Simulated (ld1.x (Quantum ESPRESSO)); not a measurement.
The numbers below are computed, except where a source is named.
Hardness and transferability of assorted potentials

Generated with ld1.x 7.5 (TM, RRKJ, ultrasoft, PAW), atompaw 4.2 or ONCVPSP 4.0.1. The cutoff is in Ry: for ld1.x and atompaw files where the sum of valence levels is converged to 10 mRy in a Bessel basis, for ONCV files where the hardest occupied wave has 1 mHa per electron of residual kinetic energy. The error is the largest all-electron minus pseudo excitation energy over each file’s own four to seven test configurations (ionisations up to +4, promotions, holes and added fractions of an electron), all of which were solved. The labels leave out finer settings (local radius, basis sizes, second energies), which also bear on the numbers. Spin-polarised tests are not counted. The rows are a selection from randomly drawn settings: files with unsolved tests, undetermined cutoffs or missed reference levels are left out.

A true bound ghost makes a file unfit for plane-wave use even where its test errors are small: the radial tests pick states by their node count and pass the ghost by.

```tsv
element	potential	cutoff (Ry)	largest error (meV)	bound ghosts
F	TM, PBE, scalar-relativistic, rc 0.60/1.45 (sp), local s, core correction no, reference 2s1.75 2p5.25	160	+2847	none
Al	TM, PBE, non-relativistic, rc 2.35/1.80/1.95 (spd), local smoothed, core correction no, reference 3s2 3p1	10	+28	none
K	PAW, PBE, scalar-relativistic, rc 1.95/2.35/2.80 (spd), local smoothed, core correction yes, reference 3s2 3p6 4s1 4p0	15	-4.0	none
Cr	ultrasoft, LDA (PZ), fully relativistic, rc 1.25/1.55/1.95 (spd), local smoothed, core correction yes, reference 3s2 3p6 3d5 4s1 4p0	35	+287	none
As	ultrasoft, BLYP, scalar-relativistic, rc 1.75/2.05/1.90 (spd), local smoothed, core correction yes, reference 4s1.5 4p3.5	12	-29	none
Ru	TM semilocal, LDA (PZ), scalar-relativistic, rc 0.90/1.10/1.45 (spd), local d, core correction yes, reference 4s2 4p6 4d8 5s0 5p0	160	+127	none
Ag	PAW, PBE, scalar-relativistic, rc 2.95/3.15/1.80 (spd), local smoothed, core correction yes, reference 4d10 5s1 5p0	35	-1062	s
Cs	RRKJ, PW91, scalar-relativistic, rc 4.15/2.45/4.20 (spd), local s, core correction yes, reference 5p6 5d0 6s1 6p0	21	-157	none
Pm	TM semilocal, PBEsol, scalar-relativistic, rc 3.85/1.90/3.35/1.05 (spdf), local p, core correction yes, reference 4f5 5p6 5d0 6s2 6p0	300	-834	none
```

Q: Fill in the row for Rn: TM, PBE, scalar-relativistic, rc 1.30/1.95 (sp), local p, core correction yes, reference 6s2 6p4.

A: cutoff 120 Ry, largest error -99 meV, bound ghosts: none.

Run times: 10 timed runs behind this took 1.1 to 8.6 s of wall time each (median 2.4 s), on one thread (processor not recorded).
